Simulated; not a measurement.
Reactions of C2H7BrInN (`C[N](C)[InH][Br]`).

Gas-phase electronic energies from the program, PBE0-D4/def2-TZVP geometries. CCSD(T)/CBS is the MP2 limit (def2-TZVPP, def2-QZVPP) plus CCSD(T) − MP2 in def2-TZVPP, frozen cores. DFT in def2-TZVPP. Elements past krypton have def2 core potentials. For Br, Ge, In, Ti outer-core shells are correlated without core-valence functions, which leaves a few kJ/mol of doubt a bond. Scalar relativity is left out up to krypton. Each species was taken in one conformer, which may not be the lowest.

```json
{"reaction": "`C[N](C)[InH][Br]` + `[SH][Ti]([Cl])([Cl])[Cl]` → `C[N](C)[InH][SH]` + `[Cl][Ti]([Cl])([Cl])[Br]`", "r2SCAN-D4 (kcal/mol)": "-0.7", "ωB97X-V (kcal/mol)": "0.0", "PBE0-D4 (kcal/mol)": "-0.5", "CCSD(T)/CBS(def2) (kcal/mol)": "-0.6"}
{"reaction": "`C[N](C)[InH][Br]` + `CBN` → `[NH2][InH][Br]` + `CBN(C)C`", "r2SCAN-D4 (kcal/mol)": "-2.0", "ωB97X-V (kcal/mol)": "-2.4", "PBE0-D4 (kcal/mol)": "-2.3", "CCSD(T)/CBS(def2) (kcal/mol)": "-1.8"}
{"reaction": "`C[N](C)[InH][Br]` + `O[SiH2]B(O)F` → `C[N](C)[InH][OH]` + `O[SiH2]B(F)Br`", "r2SCAN-D4 (kcal/mol)": "40.9", "ωB97X-V (kcal/mol)": "41.9", "PBE0-D4 (kcal/mol)": "42.2", "CCSD(T)/CBS(def2) (kcal/mol)": "40.5"}
{"reaction": "`C[N](C)[InH][Br]` + `[OH][Ge][O][SiH3]` → `[SiH3][O][InH][Br]` + `C[N](C)[Ge][OH]`", "r2SCAN-D4 (kcal/mol)": "0.5", "ωB97X-V (kcal/mol)": "1.6", "PBE0-D4 (kcal/mol)": "0.9", "CCSD(T)/CBS(def2) (kcal/mol)": "1.2"}
```

Largest T1 diagnostic: 0.026, for `[SH][Ti]([Cl])([Cl])[Cl]`, so its coupled-cluster energy is less sure.

Wall times of runs on species here (5 to 15 atoms): PBE0-D4/def2-TZVPP single point (13 runs), 1.6 to 8.6 s each on 2 to 4 threads, plus one NVIDIA H100 GPU for 3 of the runs; PBE0-D4/def2-TZVP vibrational analysis (12 runs), 60 s to 3.7 min each on 2 to 4 threads, plus one NVIDIA H100 GPU for 3 of the runs. They ran on various AMD EPYC and Arm Neoverse processors (where recorded). Some hosts and some GPUs were shared, so the times are rough. The program was a development build.
